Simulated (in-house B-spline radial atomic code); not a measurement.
Orbital energies and mean radii along the 16-electron series, configuration 1s2 2s2 2p6 3s2 3p1/2(2) 3p3/2(2). The effective charge is n√(-2ε), a non-relativistic measure. Computed with an all-electron radial atomic-structure program (B-spline basis): Dirac-Hartree-Fock, jj configuration that fills j = l - 1/2 first, finite nuclei.

| ion | Z | energy of 1s1/2 (Eh) | mean radius of 1s1/2 (bohr) | energy of 2s1/2 (Eh) | mean radius of 2s1/2 (bohr) | energy of 2p3/2 (Eh) | mean radius of 2p3/2 (bohr) | effective charge of 1s1/2 |
| --- | --- | --- | --- | --- | --- | --- | --- | --- |
| Np77+ | 93 | -4653.57 | 0.013435 | -1081.21 | 0.055042 | -901.66 | 0.054561 | 96.474 |
| Pu78+ | 94 | -4774.97 | 0.013222 | -1111.96 | 0.05414 | -923.63 | 0.053899 | 97.724 |
| Am79+ | 95 | -4899.05 | 0.013011 | -1143.44 | 0.053251 | -945.86 | 0.053252 | 98.985 |
| Cm80+ | 96 | -5025.84 | 0.012802 | -1175.68 | 0.052375 | -968.38 | 0.052619 | 100.26 |
| Bk81+ | 97 | -5154.96 | 0.012597 | -1208.61 | 0.051514 | -991.18 | 0.051998 | 101.54 |
| Cf82+ | 98 | -5286.61 | 0.012396 | -1242.29 | 0.050667 | -1014.26 | 0.05139 | 102.83 |
| Es83+ | 99 | -5420.98 | 0.012197 | -1276.75 | 0.049832 | -1037.63 | 0.050795 | 104.12 |
| Fm84+ | 100 | -5557.99 | 0.012 | -1312 | 0.04901 | -1061.27 | 0.050212 | 105.43 |
| Md85+ | 101 | -5697.91 | 0.011807 | -1348.09 | 0.048199 | -1085.2 | 0.04964 | 106.75 |
| No86+ | 102 | -5840.73 | 0.011615 | -1385.03 | 0.047399 | -1109.41 | 0.049079 | 108.08 |
| Lr87+ | 103 | -5986.34 | 0.011427 | -1422.83 | 0.046612 | -1133.91 | 0.048529 | 109.42 |
| Rf88+ | 104 | -6135.2 | 0.01124 | -1461.57 | 0.045834 | -1158.7 | 0.04799 | 110.77 |

Q: How does the screening of 1s1/2 change?

A: Z less the effective charge goes from -3.47 at Z = 93 to -6.77 at Z = 104; as the effective charge is taken from the energy by the non-relativistic formula, relativistic binding enters this too.

Run times: 12 timed runs behind this took 0.15 to 0.23 s of wall time each (median 0.21 s), on one thread (processor not recorded).
